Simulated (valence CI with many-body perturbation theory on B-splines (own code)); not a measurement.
## Cm89+ in brief

Level of theory: relativistic CI+MBPT: five valence electrons over a frozen Dirac-Fock core [He], radial functions for each j: 11 s, 11 p, 10 d, 8 f, 5 g, 2 h, with the one-electron correlation potential Σ1, the two-electron term Σ2, the three-electron term Σ3, Breit, model QED; selected CI, second order for the rest, scaled by the run's own slope (own B-spline code, finite nucleus).

The last digits are not significant, and no measured levels were compared; by estimate large intervals hold to a few tenths of a per cent, small ones and those within an open d or f shell to about a per cent. Among the levels kept, up to 7600 cm⁻¹ of a level comes from second order outside the variational space, and about a tenth of that is noise between levels of different J, which matters for small intervals.

Levels are named by their leading jj configuration (3d3/2^4 stands for four electrons in 3d with j = 3/2), which in mixed levels can hold well under half, so a name can repeat and another be missing.

Rates and lifetimes use the calculated energies. Strong lines usually hold to 10 to 20 %, long lifetimes can be off by a factor of two.

Question: What is the ground level?

Answer: (2s^2 2p1/2^2 2p3/2) J=3/2, composition 50 % 2s²2p³ ²P° + 28 % 2s²2p³ ²D° + 23 % 2s²2p³ ⁴S°, g = 1.277.

Question: What is the ionisation energy?

Answer: 29136 eV; NIST lists 29100 ± 300 eV (theoretical).

Question: Among levels below 26693 eV, which E1 lines absorb most strongly from the ground level?

Answer: to (2s^2 2p1/2^2 3d5/2) J=5/2 at 0.07429 nm, f = 0.540; to (2s^2 2p1/2 2p3/2 3d3/2) J=5/2 at 0.05820 nm, f = 0.446; to (2s^2 2p1/2 2p3/2 3d3/2) J=3/2 at 0.05818 nm, f = 0.264.

Question: Where does the other parity begin?

Answer: At (2s 2p1/2^2 2p3/2^2) J=5/2, 5419 eV.

Question: Name the longest-lived excited levels whose lifetime is computed, and their main decay.

Answer: (2s^2 2p1/2 2p3/2^2) J=5/2 at 4902 eV lives 5.47 ps, mostly by M1 to (2s^2 2p1/2^2 2p3/2) J=3/2; (2s^2 2p1/2 2p3/2^2) J=1/2 at 4987 eV lives 1.89 ps, mostly by M1 to (2s^2 2p1/2^2 2p3/2) J=3/2.

Time and hardware: the run behind this took 2.6 min of wall time on one thread of Arm Neoverse V1. The host was shared with other jobs, which can slow a run.
